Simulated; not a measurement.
Species: Lv. Configuration: [Rn] 5f14 6d10 7s2 7p4 (a chosen configuration; the ground configuration is not known).

Calculated with a radial shooting solver on a logarithmic mesh with Libxc functionals: Dirac Kohn-Sham, LDA (Slater exchange, Perdew-Wang correlation), spin-unpolarised, spherical densities, finite nucleus; open shells are shared between the two j in proportion to 2j + 1; Fermi nuclear charge, rms radius 6.12 fm (estimated from 0.836 A^(1/3) + 0.57 fm).

Energy parts (Ry):
| part | energy |
|---|---|
| total | -104427.5023 |
| kinetic | 155652.2609 |
| electron-nucleus | -295302.3240 |
| Hartree | 36684.9526 |
| exchange-correlation | -1462.3918 |

Orbitals (lengths in bohr, moments of r in powers of bohr; <r^-3> diverges for s and p1/2; r(max) is where P^2 peaks; r(90%) holds 90 % of the orbital's charge):
| orbital | occ. | eigenvalue (Ry) | <r> | r(max) | <r^-3> | r(90%) | small-component weight |
|---|---|---|---|---|---|---|---|
| 1s1/2 | 2 | -15495.69 | 0.009161 | 0.004769 | - | 0.0176 | 2.25e-01 |
| 2s1/2 | 2 | -3205.963 | 0.03751 | 0.03225 | - | 0.0611 | 5.62e-02 |
| 2p1/2 | 2 | -3138.673 | 0.02865 | 0.02034 | - | 0.0509 | 5.73e-02 |
| 2p3/2 | 4 | -2160.913 | 0.04281 | 0.03315 | 85070 | 0.0699 | 4.19e-02 |
| 3s1/2 | 2 | -866.7237 | 0.1001 | 0.09357 | - | 0.150 | 1.98e-02 |
| 3p1/2 | 2 | -830.7673 | 0.09195 | 0.08448 | - | 0.142 | 2.00e-02 |
| 3p3/2 | 4 | -592.8757 | 0.1172 | 0.1092 | 23540 | 0.176 | 1.54e-02 |
| 3d3/2 | 4 | -533.4417 | 0.09965 | 0.08220 | 4279 | 0.155 | 1.53e-02 |
| 3d5/2 | 6 | -494.7551 | 0.1063 | 0.08809 | 2750 | 0.164 | 1.44e-02 |
| 4s1/2 | 2 | -252.4494 | 0.2149 | 0.2076 | - | 0.309 | 7.80e-03 |
| 4p1/2 | 2 | -234.1485 | 0.2097 | 0.2013 | - | 0.305 | 7.77e-03 |
| 4p3/2 | 4 | -165.5392 | 0.2554 | 0.2462 | 7015 | 0.368 | 5.98e-03 |
| 4d3/2 | 4 | -136.4017 | 0.2463 | 0.2321 | 1257 | 0.364 | 5.75e-03 |
| 4d5/2 | 6 | -125.7883 | 0.2581 | 0.2433 | 776.4 | 0.380 | 5.40e-03 |
| 4f5/2 | 6 | -87.63366 | 0.2369 | 0.1976 | 213.8 | 0.360 | 5.05e-03 |
| 4f7/2 | 8 | -84.47304 | 0.2423 | 0.2023 | 192.1 | 0.367 | 4.90e-03 |
| 5s1/2 | 2 | -68.30603 | 0.4223 | 0.4115 | - | 0.594 | 3.03e-03 |
| 5p1/2 | 2 | -59.84937 | 0.4268 | 0.4132 | - | 0.605 | 2.93e-03 |
| 5p3/2 | 4 | -39.59738 | 0.5147 | 0.4963 | 2065 | 0.728 | 2.20e-03 |
| 5d3/2 | 4 | -27.11865 | 0.5397 | 0.5098 | 338.7 | 0.776 | 1.95e-03 |
| 5d5/2 | 6 | -24.33285 | 0.5648 | 0.5323 | 204.5 | 0.812 | 1.81e-03 |
| 5f5/2 | 6 | -9.42933 | 0.6348 | 0.5621 | 43.86 | 0.948 | 1.38e-03 |
| 5f7/2 | 8 | -8.80121 | 0.6497 | 0.5739 | 38.75 | 0.970 | 1.33e-03 |
| 6s1/2 | 2 | -13.87131 | 0.8445 | 0.8032 | - | 1.18 | 9.59e-04 |
| 6p1/2 | 2 | -10.63306 | 0.8899 | 0.8353 | - | 1.26 | 8.65e-04 |
| 6p3/2 | 4 | -6.00324 | 1.108 | 1.023 | 445.1 | 1.57 | 5.76e-04 |
| 6d3/2 | 4 | -2.15288 | 1.360 | 1.181 | 52.04 | 1.99 | 3.80e-04 |
| 6d5/2 | 6 | -1.74016 | 1.454 | 1.249 | 29.56 | 2.14 | 3.32e-04 |
| 7s1/2 | 2 | -1.55689 | 1.972 | 1.749 | - | 2.83 | 1.83e-04 |
| 7p1/2 | 1.33333 | -0.78736 | 2.340 | 1.982 | - | 3.45 | 1.26e-04 |
| 7p3/2 | 2.66667 | -0.31358 | 3.341 | 2.711 | 36.50 | 5.03 | 5.73e-05 |

The highest occupied level is 7p3/2 at -4.266 eV. The electron density at the nucleus is 5.027e+07 e/bohr^3.

Run on one thread of a shared host, so times are rough (Arm Neoverse N1): 0.3 s of CPU time, 0.3 s wall, 15 iterations on 2440 mesh points.
